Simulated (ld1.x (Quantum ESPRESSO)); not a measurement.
# Building the RRKJ potential for iron (PBE, fully relativistic).

Input for ld1.x (Quantum ESPRESSO) 7.5:

```
&input
   title='Fe', zed=26., rel=2, dft='PBE', iswitch=3,
   config='[Ar] 3d6 4s2 4p0', rel_dist='average',
   nld=5, rlderiv=2.75, eminld=-3.0, emaxld=5.0, deld=0.02
 /
 &inputp
   pseudotype=2, tm=.false., rho0=0.01, lloc=0,
   nlcc=.false.,
   file_pseudopw='Fe.UPF', file_wfcaegen='ae.wfc', file_wfcncgen='nc.wfc', file_beta='beta', file_chi='chi'
 /
3
4P  2  1   0.00   0.00  2.55  2.55  0.0
3D  3  2   6.00   0.00  1.85  1.85  0.0
4S  1  0   2.00   0.00  2.15  2.15  0.0
 &test
   configts(1)='3d6 4s2 4p0'
 /
```

Command:

```bash
ld1.x < Fe.in > Fe.out
```

The program printed (shortened: banner, matrices, multipoles, cross overlaps and the repeated all-electron block are left out):

```
Program LD1 v.7.5
     --------------------------- All-electron run ----------------------------

     Fe
     dirac relativistic calculation

     atomic number is 26.00
     dft =PBE   lsd =0 sic =0 latt =0  beta=0.20 tr2=1.0E-14
     Exchange-correlation= PBE
                           (   1   4   3   4   0   0   0)
     mesh =1191 r(mesh) = 101.18024 a.u. xmin = -7.00 dx = 0.01250
     1 Ry =  13.60569312 eV, c = 137.03599908

     n l j   nl                  e(Ry)          e(Ha)          e(eV)
     Spin orbit split results
     1 0 0.5 1S 1( 2.00)      -514.3002      -257.1501     -6997.4102
     2 0 0.5 2S 1( 2.00)       -60.2314       -30.1157      -819.4895
     2 1 0.5 2P 1( 2.00)       -51.9329       -25.9664      -706.5824
     2 1 1.5 2P 1( 4.00)       -51.0155       -25.5078      -694.1015
     3 0 0.5 3S 1( 2.00)        -6.9086        -3.4543       -93.9960
     3 1 0.5 3P 1( 2.00)        -4.4880        -2.2440       -61.0623
     3 1 1.5 3P 1( 4.00)        -4.3747        -2.1873       -59.5202
     3 2 1.5 3D 1( 2.40)        -0.5583        -0.2792        -7.5964
     3 2 2.5 3D 1( 3.60)        -0.5471        -0.2736        -7.4443
     4 0 0.5 4S 1( 2.00)        -0.3889        -0.1945        -5.2913
     4 1 0.5 4P 1( 0.00)        -0.0996        -0.0498        -1.3545
     4 1 1.5 4P 1( 0.00)        -0.0964        -0.0482        -1.3112
     Averaged results
     1 0     1S 1( 2.00)      -514.3002      -257.1501     -6997.4102
     2 0     2S 1( 2.00)       -60.2314       -30.1157      -819.4895
     2 1     2P 1( 6.00)       -51.3213       -25.6606      -698.2618
     3 0     3S 1( 2.00)        -6.9086        -3.4543       -93.9960
     3 1     3P 1( 6.00)        -4.4124        -2.2062       -60.0342
     3 2     3D 1( 6.00)        -0.5516        -0.2758        -7.5052
     4 0     4S 1( 2.00)        -0.3889        -0.1945        -5.2913
     4 1     4P 1( 0.00)        -0.0974        -0.0487        -1.3256

     final scf error:  9.2E-15 reached in  32 iterations

     Etot =   -2544.954159 Ry,   -1272.477080 Ha,  -34625.865304 eV

     Ekin =    2580.331492 Ry,    1290.165746 Ha,   35107.198431 eV
     Encl =   -6090.775582 Ry,   -3045.387791 Ha,  -82869.223452 eV
     Eh   =    1076.654073 Ry,     538.327037 Ha,   14648.624919 eV
     Exc  =    -111.164142 Ry,     -55.582071 Ha,   -1512.465202 eV

     normalization and overlap integrals

     s(1S/1S) =  1.000000  <r> =   0.0585  <r2> =    0.0046  r(max) =   0.0385
     s(2S/2S) =  1.000000  <r> =   0.2667  <r2> =    0.0841  r(max) =   0.2213
     s(2P/2P) =  1.000000  <r> =   0.2334  <r2> =    0.0671  r(max) =   0.1790
     s(2P/2P) =  1.000000  <r> =   0.2365  <r2> =    0.0687  r(max) =   0.1812
     s(3S/3S) =  1.000000  <r> =   0.8105  <r2> =    0.7587  r(max) =   0.6990
     s(3P/3P) =  1.000000  <r> =   0.8514  <r2> =    0.8557  r(max) =   0.7078
     s(3P/3P) =  1.000000  <r> =   0.8608  <r2> =    0.8748  r(max) =   0.7167
     s(3D/3D) =  1.000000  <r> =   1.1367  <r2> =    1.7508  r(max) =   0.7078
     s(3D/3D) =  1.000000  <r> =   1.1438  <r2> =    1.7747  r(max) =   0.7167
     s(4S/4S) =  1.000000  <r> =   2.9887  <r2> =   10.4180  r(max) =   2.4095
     s(4P/4P) =  1.000000  <r> =   4.4334  <r2> =   23.7479  r(max) =   3.2933
     s(4P/4P) =  1.000000  <r> =   4.4908  <r2> =   24.3650  r(max) =   3.3348

     ------------------------ End of All-electron run ------------------------

     --------------------- Generating NC pseudopotential ---------------------

      Generating local pot.: lloc=0, matching radius rcloc =   2.1500

     Fully relativistic calculation: |psi|^2

     Wfc 4P LC norm =  0.99998640 SC norm =  0.00001339 missing  0.00000021

     Wfc 4P LC norm =  0.99998674 SC norm =  0.00001010 missing  0.00000316

     Wfc 3D LC norm =  0.99981123 SC norm =  0.00018876 missing  0.00000001

     Wfc 3D LC norm =  0.99981278 SC norm =  0.00018669 missing  0.00000052

      Wfc   4P  rcut= 2.565  Estimated cut-off energy=       26.00 Ry
      This function has    0 nodes for 0 < r <    2.565

      Wfc   4P  rcut= 2.565  Estimated cut-off energy=       25.98 Ry
      This function has    0 nodes for 0 < r <    2.565

      Wfc   3D  rcut= 1.853  Estimated cut-off energy=       68.62 Ry
      This function has    0 nodes for 0 < r <    1.853

      Wfc   3D  rcut= 1.853  Estimated cut-off energy=       68.60 Ry
      This function has    0 nodes for 0 < r <    1.853

     ------------------- End of pseudopotential generation -------------------

     Computing logarithmic derivative in   2.74745
     Computing logarithmic derivative in   2.74745
     Computing the partial wave expansion
       no projector for channel:   0
     R is outside the sphere for l=    1 j= 0.50
     R is outside the sphere for l=    1 j= 1.50
     R is outside the sphere for l=    2 j= 1.50
     R is outside the sphere for l=    2 j= 2.50

     ---------------------- Testing the pseudopotential ----------------------

     Fe
     dirac relativistic calculation

     atomic number is 26.00   valence charge is  8.00
     dft =PBE   lsd =0 sic =0 latt =0  beta=0.20 tr2=1.0E-14
     mesh =1191 r(mesh) = 101.18024 xmin = -7.00 dx = 0.01250

     n l  j  nl             e AE (Ry)       e PS (Ry)    De AE-PS (Ry)
     3 2 1.5 3D   1( 2.40)       -0.55832       -0.55832       -0.00000
     3 2 2.5 3D   1( 3.60)       -0.54715       -0.54715        0.00000
     1 0 0.5 4S   1( 2.00)       -0.38890       -0.38890        0.00000
     2 1 0.5 4P   1( 0.00)       -0.09956       -0.09956       -0.00000
     2 1 1.5 4P   1( 0.00)       -0.09637       -0.09637        0.00000

     eps = 6.3E-15  iter = 26

     Etot =   -2544.954159 Ry,   -1272.477080 Ha,  -34625.865304 eV
     Etotps =   -38.886900 Ry,     -19.443450 Ha,    -529.083227 eV

     Ekin =      51.962797 Ry,      25.981399 Ha,     706.989876 eV
     Encl =     -59.208324 Ry,     -29.604162 Ha,    -805.570293 eV
     Ehrt =      37.020259 Ry,      18.510130 Ha,     503.686288 eV
     Ecxc =      -7.629516 Ry,      -3.814758 Ha,    -103.804847 eV
     Epseu=     -61.032117 Ry,     -30.516058 Ha,    -830.384251 eV

     ---------------------- End of pseudopotential test ----------------------
```

Generation and configuration tests took about 2.8 s on one core of a shared server CPU.
